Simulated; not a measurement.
Reactions of `[CH3][Al]([Cl])[BH]O`.

Calculated with an electronic-structure code (gas phase, PBE0-D4/def2-TZVP geometries, no zero-point term in ΔE). CBS: MP2 limit from def2 TZ/QZ plus the TZ coupled-cluster correction, frozen cores. This one scheme is used for every species. Each species was taken in one conformer, which may not be the lowest.

Task: Order these by ΔE at CCSD(T)/CBS, lowest first. (Best estimate.)
A. `[CH3][Al]([Cl])[BH]O` + H₂O → `OBO` + `[CH3][AlH][Cl]`
B. `[CH3][Al]([Cl])[BH]O` + `N[SiH](O)F` → `NBO` + `[CH3][Al]([Cl])[SiH](O)F`
C. `[CH3][Al]([Cl])[BH]O` + `CSC=N` → `CSC(=N)BO` + `[CH3][AlH][Cl]`
D. `[CH3][Al]([Cl])[BH]O` + `CN[SiH](C)O` → `C[NH][Al]([CH3])[Cl]` + `C[SiH](O)BO`

Result: A (-40.8 kcal/mol), B (-14.2 kcal/mol), C (-11.9 kcal/mol), D (-7.1 kcal/mol).

Largest T1 diagnostic: 0.015, for `CSC(=N)BO`.

Wall times of runs on species here: PBE0-D4/def2-TZVP vibrational analysis (9 runs), 0.8 s to 3.8 min each. They ran on 2 to 4 threads of various AMD EPYC, Arm Neoverse and Intel Xeon processors (where recorded). Some shared hosts; development build.
